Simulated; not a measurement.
Results of a calculation; reference values are marked as such.
Yb18+, 52 electrons, occupied as [Kr] 4d10 4f5 5f1 (not the ground configuration). Level of theory: scalar-relativistic Kohn-Sham, BP86, spin-unpolarised, spherical densities, point nucleus (a radial shooting solver on a logarithmic mesh with Libxc functionals).

Unscreened Slater integrals over Kohn-Sham orbitals (hartree). Empty in this configuration: 5s.

integral      value
F0(5f,5f)   0.73329
F2(5f,5f)   0.37830
F4(5f,5f)   0.25950
F6(5f,5f)   0.19665
F0(5f,4f)   0.93452
F2(5f,4f)   0.28023
F4(5f,4f)   0.14192
F6(5f,4f)  0.092513
G0(5f,4f)  0.089193
G2(5f,4f)   0.11514
G4(5f,4f)  0.091185
G6(5f,4f)  0.071777
F0(5f,4d)   0.93456
F2(5f,4d)   0.26356
F4(5f,4d)   0.12508
G1(5f,4d)  0.063501
G3(5f,4d)  0.067543
G5(5f,4d)  0.057013
F0(5f,4p)   0.94135
F2(5f,4p)   0.25725
G2(5f,4p)  0.062337
G4(5f,4p)  0.057196
F0(5f,5s)   0.81564
G3(5f,5s)   0.26390
F0(4f,4f)    1.6967
F2(4f,4f)   0.87253
F4(4f,4f)   0.56276
F6(4f,4f)   0.40957
F0(4f,4d)    1.7015
F2(4f,4d)   0.85466
F4(4f,4d)   0.55635
G1(4f,4d)   0.96534
G3(4f,4d)   0.63414
G5(4f,4d)   0.45666
F0(4f,4p)    1.7371
F2(4f,4p)   0.88515
G2(4f,4p)   0.76188
G4(4f,4p)   0.53969
F0(4f,5s)    1.1367
G3(4f,5s)   0.14725
F0(4d,4d)    1.7256
F2(4d,4d)   0.88367
F4(4d,4d)   0.59646
F0(4d,4p)    1.7596
F2(4d,4p)   0.90812
G1(4d,4p)    1.1470
G3(4d,4p)   0.72533
F0(4d,5s)    1.1436
G2(4d,5s)   0.13268
F0(4p,4p)    1.7987
F2(4p,4p)   0.94400
F0(4p,5s)    1.1527
G1(4p,5s)   0.10792
F0(5s,5s)   0.95511

Derived for the open shells (J is the average intra-shell exchange parameter used in DFT+U). 4f: F4/F2 = 0.645, F6/F2 = 0.469, J = (286 F2 + 195 F4 + 250 F6)/6435 = 0.07174 hartree. 5f: F4/F2 = 0.686, F6/F2 = 0.520, J = (286 F2 + 195 F4 + 250 F6)/6435 = 0.03232 hartree.

Cost: the run behind this took 0.14 s of wall time on one thread (processor not recorded).
